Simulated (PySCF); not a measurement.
# Distorted geometries of [Tl(NC)2]−

[Tl(NC)2]− (singlet). PySCF 2.14.0, RKS B3LYP, Tl def2-SVP with ECP60, N def2-SVP, C def2-SVP; non-relativistic Hamiltonian with scalar-relativistic core potentials where named; density fitting; no spin-orbit coupling. Relaxed geometry:

```xyz
5

Tl    1.3562   -0.0944    0.0000
N    -0.2310    0.0161    1.8394
C    -0.6283    0.0437    2.9498
N    -0.2310    0.0161   -1.8394
C    -0.6283    0.0437   -2.9498
```

Task: Order these distorted geometries by energy above the relaxed one, lowest first.
A.
```xyz
5

Tl    1.3596   -0.0870    0.0252
N    -0.2683    0.0237    1.8081
C    -0.6001    0.0150    2.9648
N    -0.1859    0.0151   -1.8476
C    -0.6678    0.0584   -2.9505
```
B.
```xyz
5

Tl    1.5040    0.0390   -0.1112
N    -0.1031   -0.0421    1.9456
C    -0.5762    0.1286    2.9283
N    -0.3325   -0.0291   -1.8358
C    -0.8547   -0.0711   -2.9269
```
C.
```xyz
5

Tl    1.3406   -0.1131    0.0077
N    -0.2145    0.0301    1.8754
C    -0.6594    0.0158    2.8748
N    -0.2323    0.0384   -1.7885
C    -0.5971    0.0540   -2.9694
```

Result: A (0.06 eV), B (0.52 eV), C (0.65 eV).

Task: Which forces (eV/Å) act in the one that lies 0.06 eV up?

Result: 
```
Tl   0.06  0.00 -0.05
N   -0.69 -0.02  2.36
C    0.65  0.02 -2.30
N   -1.06  0.09 -2.34
C    1.04 -0.09  2.33
```
Forces carry noise of the integration grid, about 0.01 to 0.03 eV/Å.

Time and hardware: 4 timed runs behind this (inputs of 5 atoms) took 1.9 to 55 s of wall time each, on 2 threads of Arm Neoverse V1. The hosts were shared with other jobs, which can slow a run.
